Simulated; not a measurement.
Values are calculated unless marked as measured or tabulated.
Pa III, configuration [Xe] 4f14 5d10 5f2 6p6 6d1 6f2 (not the ground configuration).

Level of theory: scalar-relativistic Kohn-Sham, exchange-only PBE, spin-polarised, spherical densities, point nucleus; open shells are filled with parallel spins first (spin-orbit coupling, left out, can overturn this in heavy ions) (a radial shooting solver on a logarithmic mesh with Libxc functionals).

Energy parts (hartree):
| part | energy |
|---|---|
| total | -27195.4317 |
| kinetic | 31886.5951 |
| electron-nucleus | -68675.3291 |
| Hartree | 10049.3735 |
| exchange | -456.0712 |

Orbitals (lengths in bohr, moments of r in powers of bohr):
| orbital | occ. | eigenvalue (hartree) | <r> |
|---|---|---|---|
| 1s down | 1 | -4155.810 | 0.01386 |
| 1s up | 1 | -4155.809 | 0.01386 |
| 2s up | 1 | -774.6137 | 0.05821 |
| 2s down | 1 | -774.6128 | 0.05821 |
| 2p up | 3 | -645.6704 | 0.05412 |
| 2p down | 3 | -645.6697 | 0.05412 |
| 3s up | 1 | -195.5761 | 0.1502 |
| 3s down | 1 | -195.5686 | 0.1502 |
| 3p up | 3 | -159.7013 | 0.1543 |
| 3p down | 3 | -159.6934 | 0.1543 |
| 3d up | 5 | -128.1606 | 0.1403 |
| 3d down | 5 | -128.1543 | 0.1403 |
| 4s up | 1 | -50.21824 | 0.3258 |
| 4s down | 1 | -50.21266 | 0.3258 |
| 4p up | 3 | -38.50046 | 0.3506 |
| 4p down | 3 | -38.49576 | 0.3506 |
| 4d up | 5 | -26.56312 | 0.3642 |
| 4d down | 5 | -26.55794 | 0.3642 |
| 4f up | 7 | -13.84434 | 0.3622 |
| 4f down | 7 | -13.83637 | 0.3622 |
| 5s up | 1 | -11.85548 | 0.6819 |
| 5s down | 1 | -11.82649 | 0.6811 |
| 5p up | 3 | -8.26410 | 0.7678 |
| 5p down | 3 | -8.22515 | 0.7665 |
| 5d up | 5 | -4.44528 | 0.9037 |
| 5d down | 5 | -4.39429 | 0.9012 |
| 6p up | 3 | -1.71295 | 1.762 |
| 6p down | 3 | -1.64131 | 1.761 |
| 5f up | 2 | -1.03632 | 1.379 |
| 5f down | 0 | -0.96862 | 1.373 |
| 6d up | 1 | -0.81074 | 2.432 |
| 6d down | 0 | -0.73946 | 2.421 |
| 6f up | 2 | -0.26873 | 4.998 |

The highest occupied level is 6f up at -7.312 eV. The configuration is held as typed, so some empty levels lie below it. The density falls to 0.001 e/bohr^3 at r = 5.63 bohr. Spin moment in Bohr magnetons: 5. Summed over all electrons, <r^2> = 107.8 bohr^2, which gives a Langevin (diamagnetic) susceptibility term of -85.4 x 10^-6 cm^3/mol.

The calculation behind this took 0.48 s (wall time) on one thread of Arm Neoverse N1. The host was shared with other jobs, which can slow a run.
